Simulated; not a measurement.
`C=C[Si](O)(O)[SiH3]` + `[SiH3][SiH]1BC1` → `C=C[SiH](O)O` + `[SiH3]B1C[SiH]1[SiH3]`  (redistribution)

Isolated molecules relaxed with PBE0-D4/def2-TZVP; ΔE leaves out vibrations. CBS: MP2 limit from def2 TZ/QZ plus the TZ coupled-cluster correction, frozen cores. DFT in def2-TZVPP. B3LYP here is the variant with VWN-RPA as its local correlation; programs differ in this. Each species was taken in one conformer, which may not be the lowest.

`C=C[Si](O)(O)[SiH3]`:

Cartesian coordinates in Å:
```
C 1.690 -1.450 1.036
C 0.994 -1.129 -0.053
Si 0.117 0.490 -0.258
O 0.588 1.378 1.052
O 0.517 1.211 -1.686
Si -2.217 0.287 -0.367
H 1.784 -0.759 1.868
H 2.194 -2.407 1.139
H 0.926 -1.859 -0.859
H 0.176 2.234 1.172
H 1.452 1.273 -1.893
H -2.857 1.628 -0.490
H -2.631 -0.540 -1.533
H -2.733 -0.357 0.872
```

`[SiH3][SiH]1BC1`:

Z-matrix (Å, degrees):
```
Si
Si 1 2.321
H 1 1.488 2 108.0
H 1 1.487 2 110.4 3 -119.4
H 1 1.488 2 111.7 3 119.8
B 2 1.916 1 128.4 3 6.7
C 2 2.036 1 104.4 3 -35.4
H 2 1.491 1 113.4 3 -170.9
H 6 1.187 2 138.7 1 154.4
H 7 1.091 2 90.4 1 4.0
H 7 1.089 2 136.2 1 -117.7
```

`C=C[SiH](O)O`:

```xyz
11

C    -1.638   -0.864    0.324
C    -0.446   -0.561    0.832
Si    0.720    0.640    0.045
O    -0.027    1.108   -1.343
O     2.199   -0.031   -0.215
H    -2.305   -1.579    0.798
H    -1.993   -0.402   -0.592
H    -0.139   -1.052    1.756
H     1.029    1.811    0.900
H     0.383    1.811   -1.848
H     2.217   -0.881   -0.657
```

`[SiH3]B1C[SiH]1[SiH3]`:

```xyz
14

Si   -0.579   -1.559   -2.403
B    -0.190   -0.249   -0.962
C    -0.875    0.916   -0.336
Si    0.129   -0.323    0.929
Si    1.362    1.120    2.266
H    -1.722   -1.173   -3.280
H     0.635   -1.681   -3.259
H    -0.863   -2.905   -1.830
H    -1.916    1.167   -0.539
H    -0.345    1.772    0.089
H    -0.552   -1.410    1.688
H     0.564    1.629    3.414
H     1.788    2.269    1.422
H     2.564    0.427    2.799
```

| level | ΔE (kJ/mol) | difference from CCSD(T)/CBS |
| --- | --- | --- |
| PBE0-D4 | -8.0 | 5.5 |
| B3LYP-D4 | -8.7 | 4.8 |
| ωB97X-V | -8.6 | 4.9 |
| B2PLYP | -13.2 | 0.3 |
| PBE | -7.7 | 5.8 |
| r2SCAN | -10.5 | 3.0 |
| PBE0 | -9.3 | 4.2 |
| B3LYP | -10.9 | 2.6 |
| MP2/def2-TZVPP | -17.4 | -3.9 |
| SCS-MP2/def2-TZVPP | -17.2 | -3.7 |
| CCSD(T)/def2-TZVPP | -14.7 | -1.2 |
| HF/def2-QZVPP | -14.2 | -0.7 |
| MP2/def2-QZVPP | -16.7 | -3.2 |
| SCS-MP2/def2-QZVPP | -16.4 | -2.9 |
| MP2/CBS(def2) | -16.2 | -2.7 |
| CCSD/CBS(def2) | -13.2 | 0.3 |
| CCSD(T)/CBS | -13.5 | 0 |

Largest T1 diagnostic among the species: 0.015.

CCSD(T)/CBS has its own doubt, a few kJ/mol and more with outer-core shells, so smaller differences from it don't rank the levels.

Wall times of runs on species here (11 to 14 atoms): PBE0-D4/def2-TZVPP single point (4 runs), 2 to 4.1 s each on 2 to 4 threads, plus one NVIDIA H100 GPU for one of the runs; wB97X-V/def2-TZVPP single point (4 runs), 2.8 to 11 s each on 2 to 4 threads, plus one NVIDIA H100 GPU for one of the runs; PBE0-D4/def2-TZVP relaxation (4 runs), 29 to 65 s each on 2 to 4 threads, plus one NVIDIA H100 GPU for one of the runs; CCSD(T)/def2-TZVPP single point (4 runs), 4.3 s to 13 min each on 2 to 4 threads, plus one NVIDIA H100 GPU for one of the runs. They ran on AMD EPYC 7R13 or Arm Neoverse V2. The hosts and some GPUs were shared, so the times are rough. The program was a development build.
